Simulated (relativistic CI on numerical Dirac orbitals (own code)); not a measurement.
# Energy levels of Cf⁷⁰⁺

These numbers are calculated, not measured: Dirac-Coulomb-Breit CI, KLI orbitals optimised for each configuration, QED by a radiative potential, unscaled Slater integrals (own radial code, finite nucleus).

Configurations in the expansion (outside the closed core [Ne]): 3s2 3p6 3d10, 3s2 3p6 3d9 4s, 3s2 3p6 3d9 4p, 3s2 3p6 3d9 4d, 3s2 3p5 3d10 4s, 3s2 3p6 3d9 4f, 3s2 3p6 3d8 4s2, 3s2 3p5 3d10 4p, 3s2 3p6 3d8 4s 4p, 3s2 3p5 3d10 4d, 3s2 3p6 3d9 5s, 3s2 3p6 3d8 4s 4d, 3s2 3p6 3d8 4p2, 3s2 3p5 3d10 4f, 3s 3p6 3d10 4s, 3s2 3p5 3d9 4s2, 3s2 3p6 3d9 5p, 3s2 3p6 3d8 4p 4d, 3s2 3p6 3d9 5d, 3s2 3p5 3d9 4s 4p, 3s2 3p6 3d9 5f, 3s 3p6 3d10 4p, 3s2 3p6 3d9 5g, 3s2 3p6 3d8 4d2, 3s2 3p5 3d9 4s 4d, 3s2 3p5 3d9 4p2, 3s 3p6 3d10 4d, 3s2 3p4 3d10 4s2, 3s 3p6 3d9 4s2, 3s2 3p5 3d10 5s, 3s2 3p6 3d9 6s, 3s2 3p5 3d9 4p 4d, 3s2 3p6 3d9 6p, 3s 3p6 3d10 4f, 3s2 3p5 3d10 5p, 3s2 3p6 3d9 6d. Levels of other configurations are missing.

| No. | Configuration | Term | J | E (eV) | % | Next component (%) | jj configuration (%) |
| --- | --- | --- | --- | --- | --- | --- | --- |
| 1 | 3s2 3p6 3d10 | 1S | 0 | 0.00 | 100 |  | closed (100) |
| 2 | 3s2 3p6 3d9 4s | 3D | 3 | 3086.83 | 100 |  | 3d5/2^5 4s (100) |
| 3 | 3s2 3p6 3d9 4s | 1D | 2 | 3089.86 | 59 | 41 3D | 3d5/2^5 4s (100) |
| 4 | 3s2 3p6 3d9 4p | 3P° | 2 | 3249.57 | 49 | 35 3D° | 3d5/2^5 4p1/2 (100) |
| 5 | 3s2 3p6 3d9 4p | 3F° | 3 | 3250.88 | 45 | 33 1F° | 3d5/2^5 4p1/2 (100) |
| 6 | 3s2 3p6 3d9 4s | 3D | 1 | 3341.71 | 100 |  | 3d3/2^3 3d5/2^6 4s (100) |
| 7 | 3s2 3p6 3d9 4s | 3D | 2 | 3343.39 | 59 | 41 1D | 3d3/2^3 3d5/2^6 4s (100) |
| 8 | 3s2 3p6 3d9 4p | 3F° | 2 | 3503.84 | 75 | 19 1D° | 3d3/2^3 3d5/2^6 4p1/2 (100) |
| 9 | 3s2 3p6 3d9 4p | 3D° | 1 | 3509.69 | 50 | 32 1P° | 3d3/2^3 3d5/2^6 4p1/2 (100) |
| 10 | 3s2 3p6 3d9 4p | 3F° | 4 | 3711.94 | 100 |  | 3d5/2^5 4p3/2 (100) |
| 11 | 3s2 3p6 3d9 4p | 1D° | 2 | 3714.28 | 47 | 40 3P° | 3d5/2^5 4p3/2 (99) |
| 12 | 3s2 3p6 3d9 4p | 1P° | 1 | 3715.97 | 60 | 31 3P° | 3d5/2^5 4p3/2 (99) |
| 13 | 3s2 3p6 3d9 4p | 3D° | 3 | 3719.75 | 71 | 27 1F° | 3d5/2^5 4p3/2 (100) |
| 14 | 3s2 3p5 3d10 4s | 3P° | 2 | 3910.27 | 98 | 1 3s2 3p6 3d9 4p 1D° | 3p3/2^3 4s (98) |
| 15 | 3s2 3p5 3d10 4s | 1P° | 1 | 3915.59 | 65 | 33 3P° | 3p3/2^3 4s (98) |
| 16 | 3s2 3p6 3d9 4d | 3P | 1 | 3932.13 | 47 | 36 3S | 3d5/2^5 4d3/2 (97) |
| 17 | 3s2 3p6 3d9 4d | 3G | 4 | 3940.45 | 51 | 40 1G | 3d5/2^5 4d3/2 (100) |
| 18 | 3s2 3p6 3d9 4d | 3D | 2 | 3942.25 | 50 | 27 3P | 3d5/2^5 4d3/2 (99) |
| 19 | 3s2 3p6 3d9 4d | 3F | 3 | 3946.61 | 49 | 23 1F | 3d5/2^5 4d3/2 (100) |
| 20 | 3s2 3p6 3d9 4p | 3P° | 0 | 3962.61 | 100 |  | 3d3/2^3 3d5/2^6 4p3/2 (100) |
| 21 | 3s2 3p6 3d9 4p | 3F° | 3 | 3968.91 | 53 | 40 1F° | 3d3/2^3 3d5/2^6 4p3/2 (100) |
| 22 | 3s2 3p6 3d9 4p | 3P° | 1 | 3969.48 | 51 | 41 3D° | 3d3/2^3 3d5/2^6 4p3/2 (99) |
| 23 | 3s2 3p6 3d9 4p | 3D° | 2 | 3973.78 | 53 | 20 1D° | 3d3/2^3 3d5/2^6 4p3/2 (99) |
| 24 | 3s2 3p6 3d9 4d | 1P | 1 | 4028.48 | 56 | 25 3S | 3d5/2^5 4d5/2 (99) |
| 25 | 3s2 3p6 3d9 4d | 3G | 5 | 4031.04 | 100 |  | 3d5/2^5 4d5/2 (100) |
| 26 | 3s2 3p6 3d9 4d | 3D | 3 | 4037.43 | 61 | 36 1F | 3d5/2^5 4d5/2 (100) |
| 27 | 3s2 3p6 3d9 4d | 1D | 2 | 4039.44 | 48 | 44 3P | 3d5/2^5 4d5/2 (100) |
| 28 | 3s2 3p6 3d9 4d | 3F | 4 | 4040.20 | 81 | 19 1G | 3d5/2^5 4d5/2 (100) |
| 29 | 3s2 3p5 3d10 4p | 3D | 2 | 4075.53 | 49 | 33 1D | 3p3/2^3 4p1/2 (99) |
| 30 | 3s2 3p5 3d10 4p | 3P | 1 | 4075.89 | 48 | 30 3S | 3p3/2^3 4p1/2 (97) |

Energies count from the lowest computed level; ° marks odd parity. Filled j subshells are mostly left out of the jj labels.

The mean weight of the leading LS term, summed over parents, in these 30 levels is 66 %, and that of the leading jj configuration (from the same eigenvectors) 99 %, so jj coupling describes them better and the LS labels are nominal.

At this charge energies of transitions that change n are usually good to better than 1 %, and those within a shell (Δn = 0) to a few per cent.

LS names give the leading component of a level, which can be under half, so a name can repeat, a term be missing and a line seem to break the LS rules.

Time and hardware: the run behind this took 4.8 s of wall time on one thread (processor not recorded).
